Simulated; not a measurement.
Program: an electronic-structure code.

Input file:

```yaml
crystal:
  periodic: [false, false, false]
  atoms:
    - { symbol: O, position_ang: [-0.616756, -0.51187, 2.517561] }
    - { symbol: Al, position_ang: [0.171037, -0.189074, 1.024124] }
    - { symbol: O, position_ang: [1.870468, 0.031798, 1.040054] }
    - { symbol: "N", position_ang: [-0.676164, -0.07412, -0.563137] }
    - { symbol: Al, position_ang: [-0.080181, 0.401894, -2.199468] }
    - { symbol: H, position_ang: [-1.574824, -0.605829, 2.624133] }
    - { symbol: H, position_ang: [2.356897, 0.005505, 1.878573] }
    - { symbol: H, position_ang: [-1.674971, -0.320062, -0.53966] }
    - { symbol: H, position_ang: [-1.132051, 0.353159, -3.406875] }
    - { symbol: H, position_ang: [1.439545, 0.857597, -2.372505] }
basis:
  gaussian: { orbitals: def2-SVP }
hamiltonian:
  xc: pbe
neb:
  order_check: false
  images: 4
  f_tol: 0.05
  max_iterations: 8
  climbing: false
  final_atoms:
    - { symbol: O, position_ang: [-1.15948373, -0.47475855, 1.48728007] }
    - { symbol: Al, position_ang: [0.07839845, 0.158447, 0.44987683] }
    - { symbol: O, position_ang: [1.78117068, 0.19381546, 0.78157543] }
    - { symbol: "N", position_ang: [-0.14076175, -0.69196478, -1.25907354] }
    - { symbol: Al, position_ang: [-0.74859302, 1.10199546, -2.11285035] }
    - { symbol: H, position_ang: [-1.32937914, -0.13449625, 2.37789214] }
    - { symbol: H, position_ang: [2.16634585, 0.6914342, 1.51761651] }
    - { symbol: H, position_ang: [-0.84899555, -1.44050446, -1.29032644] }
    - { symbol: H, position_ang: [-0.43340936, 1.63495028, -0.28111674] }
    - { symbol: H, position_ang: [0.71770758, -1.08992034, -1.66807391] }
  initial_path:
    images:
      - { positions_ang: [[-0.616756, -0.51187, 2.517561], [0.171037, -0.189074, 1.024124], [1.870468, 0.031798, 1.040054], [-0.676164, -0.07412, -0.563137], [-0.080181, 0.401894, -2.199468], [-1.574824, -0.605829, 2.624133], [2.356897, 0.005505, 1.878573], [-1.674971, -0.320062, -0.53966], [-1.132051, 0.353159, -3.406875], [1.439545, 0.857597, -2.372505]] }
      - { positions_ang: [[-0.76925611, -0.55198312, 2.35650223], [0.2024037, -0.3377866, 0.94058424], [1.89375599, 0.00187009, 1.11551002], [-0.45254207, -0.43552887, -0.73434235], [-0.06617721, 0.49111509, -2.1205933], [-1.51723805, -0.21956183, 2.40743162], [2.21040173, 0.37987456, 1.57194097], [-1.47040912, -0.68685534, -0.72377159], [-1.13524614, 0.92300969, -2.719812], [1.18730727, 0.38484434, -2.09064983]] }
      - { positions_ang: [[-0.92175623, -0.59209624, 2.19544346], [0.23377039, -0.48649921, 0.85704448], [1.91704398, -0.02805782, 1.19096604], [-0.22892014, -0.79693775, -0.9055477], [-0.05217341, 0.58033617, -2.0417186], [-1.4596521, 0.16670534, 2.19073024], [2.06390647, 0.75424412, 1.26530894], [-1.26584723, -1.05364868, -0.90788319], [-1.13844127, 1.49286037, -2.03274899], [0.93506954, -0.08790832, -1.80879467]] }
      - { positions_ang: [[-1.03030177, -0.58467395, 1.98938727], [0.21524268, -0.41699501, 0.74219504], [1.89918452, 0.00434567, 1.13927033], [-0.12183969, -0.92050671, -1.04473501], [-0.18585582, 0.72035647, -2.02439507], [-1.41056312, 0.26097189, 2.14148207], [2.02579624, 0.89142996, 1.19311764], [-1.10065214, -1.27773717, -1.05801648], [-0.99871295, 1.74921863, -1.40759734], [0.79070206, -0.47741179, -1.66790845]] }
      - { positions_ang: [[-1.09489275, -0.52971625, 1.73833367], [0.14682056, -0.129274, 0.59603593], [1.8401776, 0.09908056, 0.96042288], [-0.13130072, -0.80623575, -1.15190427], [-0.46722442, 0.91117596, -2.06862271], [-1.36997113, 0.06323782, 2.2596871], [2.09607104, 0.79143208, 1.35536708], [-0.97482385, -1.35912082, -1.17417146], [-0.71606115, 1.69208445, -0.84435704], [0.75420482, -0.78366606, -1.66799118]] }
      - { positions_ang: [[-1.15948373, -0.47475855, 1.48728007], [0.07839845, 0.158447, 0.44987683], [1.78117068, 0.19381546, 0.78157543], [-0.14076175, -0.69196478, -1.25907354], [-0.74859302, 1.10199546, -2.11285035], [-1.32937914, -0.13449625, 2.37789214], [2.16634585, 0.6914342, 1.51761651], [-0.84899555, -1.44050446, -1.29032644], [-0.43340936, 1.63495028, -0.28111674], [0.71770758, -1.08992034, -1.66807391]] }
  n_images: 5
```

Command:

```bash
$ dft run input.yaml --threads 2 --pin off --max-ram 3072MiB --backend cpu --events-out ev --progress --plain --runs-dir out
```

Q: What does the program answer?

A: The input was rejected before any iteration.

```
Error: YAML parse error: error: line 43 column 3: unknown field `n_images`, expected one of images, spring, climbing, order_check, relax_end_points, f_tol, exx_force_gate, max_iterations, max_displacement, density_extrapolation, optimiser, initial_path, freeze_fraction, magnetization_jump, magnetization_bend, levels_near_fermi, parallel_images, constraints, final_atoms
  --> <input>:43:3
   |
41 |       - { positions_ang: [[-1.09489275, -0.52971625, 1.73833367], […
42 |       - { positions_ang: [[-1.15948373, -0.47475855, 1.48728007], […
43 |   n_images: 5
   |   ^ unknown field `n_images`, expected one of images, spring, climbing, order_check, relax_end_points, f_tol, exx_force_gate, max_iterations, max_displacement, density_extrapolation, optimiser, initial_path, freeze_fraction, magnetization_jump, magnetization_bend, levels_near_fermi, parallel_images, constraints, final_atoms
```

Cost: the PBE/def2-SVP path search behind this (10 atoms in its input) lasted 0.02 s of wall time on 2 threads of Intel Xeon Platinum 8488C (Sapphire Rapids). The host was shared, and the program was a development build.
